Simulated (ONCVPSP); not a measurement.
## tantalum (Ta): excitation energies, all-electron against ONCV

| Property | Result |
| --- | --- |
| Element | Ta |
| Generator | ONCVPSP 4.0.1 |
| Type | optimised norm-conserving Vanderbilt (ONCV) |
| Functional | PBE |
| Relativity | scalar-relativistic |
| Frozen core | [Xe] 4f14 |
| Valence charge | 5 |
| Reference configuration | 5d3 6s2 |
| Partial waves | 6s: rc 2.80 bohr, ncon 3, nbas 7, qcut 2.6 1/bohr, 2 projectors, debl 1.1 Ha; p scattering state at 0.04 Ha: rc 2.75 bohr, ncon 4, nbas 8, qcut 2.4 1/bohr, 2 projectors, debl 1.2 Ha; 5d: rc 1.65 bohr, ncon 5, nbas 9, qcut 6.7 1/bohr, local |
| Local potential | the d channel |
| Core correction | Teter function fitted to the true core (icmod 2), fcfact 0.75 |

In the p channel the program set the typed energies aside and used 0.050, 1.250 Ha.

Energies are relative to the spin-unpolarised reference configuration 5d3 6s2; without spin polarisation the order of configurations can differ from experiment.

```
valence configuration  charge  ΔE all-electron (eV)  error AE − PS (meV)
              5d3 6s1      +1                 8.468                 -5.4
              5d3 6s0      +2                23.440                  -21
              5d2 6s0      +3                47.044                 -124
          5d3 6s0 6p1      +1                13.547                  -14
```

Levels in the configuration 5d3 6s0:

```csv
level,all-electron (eV),pseudo (eV)
5d,-18.312,-18.286
```

Note: ghosts flagged at negative energy: s at -23.8 eV; GHOST(+) flagged for p at 33.5 eV. A true bound ghost makes a file unfit for plane-wave use.

Timing: the ONCVPSP run behind this took 4.3 s (wall time) on one thread (processor not recorded).
